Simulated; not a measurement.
Species: the tantalum ion Ta41+. Configuration: [Ar] 3d10 4s2 4p2.

Calculated with a radial shooting solver on a logarithmic mesh with Libxc functionals: Dirac Kohn-Sham, Wu-Cohen GGA, spin-unpolarised, spherical densities, point nucleus; open shells fill j = l - 1/2 first.

Energy parts (eV):
| part | energy |
|---|---|
| total | -395839.28 |
| kinetic | 448056.76 |
| electron-nucleus | -919959.65 |
| Hartree | 82662.72 |
| exchange-correlation | -6599.11 |

Orbitals (lengths in bohr, moments of r in powers of bohr; <r^-3> diverges for s and p1/2; r(90%) holds 90 % of the orbital's charge):
orbital  occ.  eigenvalue (eV)  r(90%)      <r>      <r^2>  <r^-3>
1s1/2       2        -69203.38  0.0340  0.01866  0.0004786       -
2s1/2       2        -13458.78   0.122  0.07823   0.007294       -
2p1/2       2        -12954.08   0.107  0.06477   0.005215       -
2p3/2       4        -11679.94   0.118  0.07258   0.006410   15620
3s1/2       2        -4469.986   0.295   0.2012    0.04636       -
3p1/2       2        -4249.936   0.286   0.1909    0.04241       -
3p3/2       4        -3965.482   0.305   0.2046    0.04845    3656
3d3/2       4        -3601.795   0.276   0.1785    0.03722   633.1
3d5/2       6        -3538.997   0.282   0.1827    0.03885   541.7
4s1/2       2        -2126.830   0.571   0.4040     0.1836       -
4p1/2       2        -2032.999   0.572   0.4003     0.1816       -
4p3/2       0        -1940.140   0.598   0.4198     0.1994    1223

The highest occupied level is 4p1/2 at -2033.0 eV. The density falls to 0.001 e/bohr^3 at r = 0.98 bohr.

The run behind this needed 0.14 s of wall time on one thread of Arm Neoverse N1. The host was shared with other jobs, which can slow a run.
